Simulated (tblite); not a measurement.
Compound: C₁₁H₁₅N.
Cartesian coordinates in Å at the GFN2-xTB level; atoms count from 1:
```xyz
27
C11H15N angstrom
C      0.8562    2.4524    0.5390
N      0.0956    1.2593    0.2506
C     -0.9851    1.4571   -0.7054
C     -2.3170    0.8783   -0.2298
C     -2.3086   -0.6443   -0.1879
C     -1.2779   -1.1837    0.8067
C      0.1395   -1.1535    0.3091
C      0.8272   -2.3429    0.1287
C      2.1657   -2.3603   -0.2242
C      2.8372   -1.1630   -0.3851
C      2.1648    0.0351   -0.2293
C      0.8100    0.0611    0.0980
H      1.6015    2.2246    1.2994
H      0.1763    3.2055    0.9408
H      1.3612    2.8805   -0.3392
H     -1.1085    2.5325   -0.8568
H     -0.7283    1.0126   -1.6779
H     -3.1035    1.2204   -0.9069
H     -2.5344    1.2672    0.7671
H     -3.3012   -0.9925    0.1080
H     -2.0985   -1.0415   -1.1838
H     -1.3380   -0.5874    1.7214
H     -1.5329   -2.2153    1.0579
H      0.3076   -3.2779    0.2882
H      2.6817   -3.2998   -0.3554
H      3.8863   -1.1570   -0.6439
H      2.7031    0.9587   -0.3770
```

Level: GFN2-xTB in tblite, geometry and Hessian alike; calculated harmonic values, unscaled, isolated species. Against measured fundamentals such values can be off by several per cent, at times by over 20. One conformer, not necessarily the lowest.

Harmonic wavenumbers (cm⁻¹): 88.7, 103.2, 135.3, 214.5, 252.9, 271.4, 306.8, 312.7, 340.7, 362.0, 445.2, 466.1, 501.9, 528.1, 540.6, 570.0, 695.9, 727.9, 777.0, 792.9, 855.4, 870.1, 887.7, 904.2, 910.6, 922.2, 952.2, 971.3, 1058.9, 1069.5, 1093.9, 1100.9, 1112.9, 1131.3, 1142.0, 1153.1, 1186.5, 1197.0, 1215.6, 1234.9, 1243.4, 1267.1, 1276.9, 1323.2, 1331.6, 1344.5, 1346.4, 1357.0, 1367.9, 1415.5, 1443.4, 1467.2, 1469.7, 1478.4, 1488.2, 1494.1, 1496.8, 1505.1, 1579.0, 1599.5, 2862.4, 2871.9, 2955.9, 2960.2, 2961.8, 2967.4, 2977.7, 2982.5, 2985.2, 2988.5, 3021.7, 3061.6, 3069.8, 3085.8, 3096.5.

A = 1464, B = 893.1, C = 604.2 MHz; mass 161.120 u (most abundant isotopes); point group C1, symmetry number 1.

**Question.** What is the zero-point energy?

**Answer.** Half the sum of the wavenumbers: 51274 cm⁻¹ = 613.37 kJ/mol.

**Question.** Entropy at 400 K, 1 bar (ideal gas, RRHO, classical rotation)?

**Answer.** Translation 178.35, rotation 130.81, vibration 168.92: S = 478.1 J/(mol K).

**Question.** And Cp and H(400 K) − H(0)?

**Answer.** Cp = 253.37 J/(mol K), of which vibrations give 220.11 (their classical limit is 75 R = 623.6); H(400 K) − H(0) = 52.64 kJ/mol without the zero-point energy, 39.34 from vibrations.

**Question.** Which modes carry the vibrational entropy at 400 K?

**Answer.** 88.7 cm⁻¹: 17.85; 103.2 cm⁻¹: 16.60; 135.3 cm⁻¹: 14.38; 214.5 cm⁻¹: 10.67; 252.9 cm⁻¹: 9.38; 271.4 cm⁻¹: 8.84 J/(mol K); the other 69 give 91.20 together.

**Question.** What must be added to the electronic energy to get the Gibbs energy at 400 K and 1 bar?

**Answer.** ZPE + [H(400 K) − H(0)] − T·S = 613.37 + 52.64 − 191.23 = 474.78 kJ/mol.

**Question.** Blend soft modes into free rotors: weight 1/[1 + (100 cm⁻¹/ν̃)⁴] for the oscillator and the rest for a rotor with moment μB/(μ + B), μ = h/(8π²ν), B = 10⁻⁴⁴ kg m². What vibrational entropy results?

**Answer.** 164.13 J/(mol K) in place of 168.92, which changes −T·S at 400 K by +1.92 kJ/mol.

Hindered rotation and anharmonicity are outside this model. Other conformers, if any are populated, would add a mixing term that is left out. The structure is chiral; the term R ln 2 for an equal mix with its mirror image is left out.

Run time: the GFN2-xTB harmonic vibrations run behind this (27 atoms in its input) needed 2 s (wall time) on 2 threads of AMD EPYC 7B13. The host was shared with other jobs.
